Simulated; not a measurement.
Values are calculated unless marked as measured or tabulated.
Kinetic energies: the exact non-interacting value of the Kohn-Sham orbitals and orbital-free approximations, as 100 (|E| - |E exact|)/|E exact|, negative where the magnitude is too small. Species: Ra+ [Rn] 7s1; K4+ [Ne] 3s2 3p3; Ag [Kr] 4d10 5s1; Yb2+ [Xe] 4f14; Mt4+ [Rn] 5f14 6d5. Code: a radial shooting solver on a logarithmic mesh with Libxc functionals. Model: non-relativistic Kohn-Sham, r2SCAN, spin-polarised, spherical densities, point nucleus; meta-GGA in the generalised Kohn-Sham scheme. Every spin shell is full or empty, so the densities are truly spherical. Functionals are evaluated on that one density, not self-consistently.

functional           Ra+      K4+       Ag     Yb2+     Mt4+
exact (hartree)  23093.8  594.137  5197.89  13391.4  38380.4
Thomas-Fermi       -4.46    -7.02    -5.38    -4.88    -4.16
von Weizsacker    -65.71   -41.66   -57.57   -62.90   -68.10
TF + vW/9          -0.65    -0.53    -0.66    -0.76    -0.62
TF + vW/5          +2.40    +4.65    +3.11    +2.54    +2.22
Perdew 92          -0.64    -0.52    -0.65    -0.75    -0.61
Pearson            -0.79    -1.43    -0.92    -0.93    -0.74
LKT               +15.38   +29.15   +19.68   +16.72   +14.19
Ernzerhof          -0.45    +0.05    -0.37    -0.53    -0.44

Run times: 5 timed runs behind this took 0.08 to 0.22 s of wall time each (median 0.2 s), on one thread (processor not recorded).
